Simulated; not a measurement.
Q: The radon ion Rn4+, configuration [Hg] 6p2. All-electron calculation, Dirac Kohn-Sham, exchange-only B88, spin-unpolarised, spherical densities, finite nucleus; open shells are shared between the two j in proportion to 2j + 1; Fermi nuclear charge, rms radius 5.6915 fm. Program: a radial shooting solver on a logarithmic mesh with Libxc functionals.

Spin-orbit splittings of the eigenvalues, e(l+1/2) - e(l-1/2), with zeta = 2 splitting/(2l+1) and mean radii in bohr:

shell  occ.  splitting (eV)  zeta (eV)  <r> j=l-1/2  <r> j=l+1/2
2p        6            2751       1834      0.05102      0.06045
3p        6           622.2      414.8       0.1532       0.1703
3d       10           130.3      52.12       0.1475       0.1526
4p        6               ?          ?       0.3563       0.3915
4d       10           29.15      11.66       0.3924       0.4034
4f       14           7.046      2.013       0.4043       0.4101
5p        6           32.83      21.88       0.8105       0.8941
5d       10           4.494      1.797        1.049        1.081
6p        2           5.232      3.488        1.961        2.155

Estimate the 4p splitting.

A: 156.4 eV (zeta = 104.3 eV).

The run behind this took 0.22 s (wall time) on one thread (processor not recorded).
